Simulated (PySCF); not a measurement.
CH4NO, SMILES [OH+]=CN, charge +1. Atoms are numbered in the order given.

```xyz
7

N     -0.1881     1.1185     0.0000
C      0.4329    -0.0274     0.0000
O     -0.1079    -1.2004     0.0000
H     -1.2062     1.2113     0.0000
H      0.3532     1.9845     0.0000
H      1.5273    -0.0400     0.0000
H     -1.0918    -1.2180     0.0000
```
Charge +1, spin multiplicity 1.

Geometry optimised at PBE-D3(BJ)/def2-TZVP. The isomer is the one that the SMILES or the coordinates give; other isomers of the formula were not compared. The values are those of a single conformer.

The numbers are results of ωB97X/def2-TZVPD run with PySCF, not measurements.

Mulliken values depend strongly on the basis, most of all with diffuse functions as here. ESP charges are fitted to the potential on shells at 1.4 to 2.0 van der Waals radii. Atomic charges (e):

```csv
atom,meta-Löwdin,IAO,Mulliken,ESP fit
N1,-0.28,[?],-0.30,-0.67
C2,0.38,[?],0.39,0.46
O3,-0.31,-0.35,-0.38,-0.37
H4,0.30,0.34,0.25,0.45
H5,0.32,0.36,0.28,0.45
H6,0.20,0.24,0.38,0.21
H7,0.40,[?],0.37,0.48
```

Q: Fill in the missing entries. (The exact figures need the calculation; the answer reports its results.)

A: 
- N1, IAO: -0.38
- C2, IAO: 0.38
- H7, IAO: 0.42
